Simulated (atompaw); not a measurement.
Scattering properties, PAW (atompaw) potential for phosphorus

```
Element                 : phosphorus
Generator               : atompaw 4.2.0.5
Type                    : PAW
Functional              : PBE
Relativity              : scalar-relativistic
Frozen core             : [Ne]
Valence charge          : 5
Reference configuration : 3s2 3p2.5 (charge +0.5)
Partial waves           : 3s (bound): rc 1.90 bohr; 3s channel at -1.05 Ry: rc 1.90 bohr; 3p (bound): rc 1.90 bohr; 3p channel at 0.25 Ry: rc 1.90 bohr
Local potential         : troulliermartins scheme with l = 2 at 0 Ry, radius 1.25 bohr
Core correction         : smooth core density matched at 1.65 bohr
Augmentation charge     : sinc compensation charge, radius 1.80 bohr; PAW radius 1.90 bohr; waves and projectors: custom rrkj gramschmidtortho
```

The phase is arctan(r·u′/u) with u = r·R(r), unwrapped; energies in Ry, scanned from -3 to 5 Ry. A pole is an energy at which the radial function vanishes at the test radius. The pseudo phase is shifted by a multiple of π to meet the all-electron one at the reference energy, and phase errors are pseudo minus all-electron; the curves can meet again beyond the range given. Levels narrower than the energy grid can be missing from the lists of poles.

Problem. For each channel, where are the poles, and over which energies does the pseudopotential scatter like the atom?

Solution.

```tsv
channel	radius (bohr)	reference energy (Ry)	poles, all-electron	poles, pseudo	unbroken range about the reference energy with phases within 0.05 rad	phase error 1 Ry above the reference energy (rad)
s	1.90	-1.35	1.32	0.76, 1.43	below 0.7	-0.000
p	1.90	-0.71	2.40	2.39	the whole range	+0.000
```

Phases in the s channel:

| E (Ry) | all-electron | pseudo |
| --- | --- | --- |
| -3.00 | 0.980 | 0.979 |
| -2.76 | 0.896 | 0.895 |
| -2.52 | 0.780 | 0.780 |
| -2.28 | 0.614 | 0.614 |
| -2.04 | 0.373 | 0.373 |
| -1.80 | 0.042 | 0.042 |
| -1.56 | -0.338 | -0.338 |
| -1.32 | -0.675 | -0.675 |
| -1.08 | -0.923 | -0.923 |
| -0.84 | -1.095 | -1.095 |
| -0.60 | -1.215 | -1.215 |
| -0.36 | -1.302 | -1.302 |
| -0.12 | -1.367 | -1.367 |
| 0.12 | -1.418 | -1.419 |
| 0.36 | -1.459 | -1.462 |
| 0.60 | -1.494 | -1.502 |
| 0.84 | -1.523 | -4.601 |
| 1.08 | -1.548 | -4.677 |
| 1.32 | -1.571 | -4.702 |
| 1.56 | -1.591 | -4.724 |
| 1.80 | -1.610 | -4.742 |
| 2.04 | -1.627 | -4.760 |
| 2.28 | -1.644 | -4.776 |
| 2.52 | -1.660 | -4.791 |
| 2.76 | -1.677 | -4.806 |
| 3.00 | -1.693 | -4.821 |
| 3.24 | -1.709 | -4.835 |
| 3.48 | -1.726 | -4.850 |
| 3.72 | -1.743 | -4.865 |
| 3.96 | -1.762 | -4.880 |
| 4.20 | -1.782 | -4.897 |
| 4.44 | -1.805 | -4.914 |
| 4.68 | -1.829 | -4.933 |
| 4.92 | -1.858 | -4.954 |

The atompaw run behind this needed 0.77 s on one thread (processor not recorded).
